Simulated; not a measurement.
`O=C[SiH2]O[SiH3]` → `O=C([SiH3])O[SiH3]`  (isomerisation)

Calculated with an electronic-structure code (gas phase, PBE0-D4/def2-TZVP geometries, no zero-point term in ΔE). CCSD(T)/CBS adds triple-zeta CCSD(T) − MP2 to the extrapolated MP2 energy (def2 sets, frozen cores). DFT in def2-TZVPP. B3LYP here is the variant with VWN-RPA as its local correlation; programs differ in this. Each species was taken in one conformer, which may not be the lowest.

`O=C[SiH2]O[SiH3]`:

Cartesian coordinates in Å:
```
O -0.990 -1.339 1.046
C 0.172 -1.264 1.366
Si 1.314 -0.010 0.466
O 0.405 0.756 -0.634
Si -1.111 0.858 -1.271
H 0.558 -1.926 2.179
H 1.866 0.940 1.466
H 2.430 -0.752 -0.176
H -1.047 1.898 -2.329
H -1.511 -0.434 -1.878
H -2.087 1.273 -0.235
```

`O=C([SiH3])O[SiH3]`:

Cartesian coordinates in Å:
```
O 1.227 0.581 -0.742
C 0.507 0.123 0.109
Si 1.114 -0.193 1.904
O -0.771 -0.196 -0.143
Si -1.337 0.075 -1.724
H 2.259 -1.130 1.809
H 1.563 1.114 2.439
H 0.034 -0.763 2.743
H -0.580 -0.748 -2.693
H -2.744 -0.377 -1.645
H -1.270 1.514 -2.058
```

```csv
level,ΔE (kcal/mol)
PBE0-D4,14.9
B3LYP,16.8
```

(1) What does CCSD(T)/CBS give? (An estimate is asked.)

Largest T1 diagnostic among the species: 0.016.

Answers

(1) Computed: +18.9 kcal/mol. The listed levels differ from it by -4.0, -2.1 kcal/mol.

From PBE to PBE0 (25 % exact exchange), in def2-TZVPP and without D4, ΔE moves by +2.4 kcal/mol. In def2-TZVPP, CCSD(T) changes the Hartree–Fock value by −3.6 kcal/mol (the triples alone add −1.3 kcal/mol) and MP2 changes it by −3.2 kcal/mol.

CCSD(T)/CBS has its own doubt, a few kJ/mol and more with outer-core shells, so smaller differences from it don't rank the levels.

Wall-clock times of runs on species here (11 atoms): PBE0-D4/def2-TZVPP single point (2 runs), 3.3 to 3.4 s each; PBE0-D4/def2-TZVP relaxation (2 runs), 30 to 47 s each; CCSD(T)/def2-TZVPP single point (2 runs), 2.7 to 3.1 min each. They ran on 4 threads of Arm Neoverse V1. The hosts were shared with other jobs. The program was a development build.
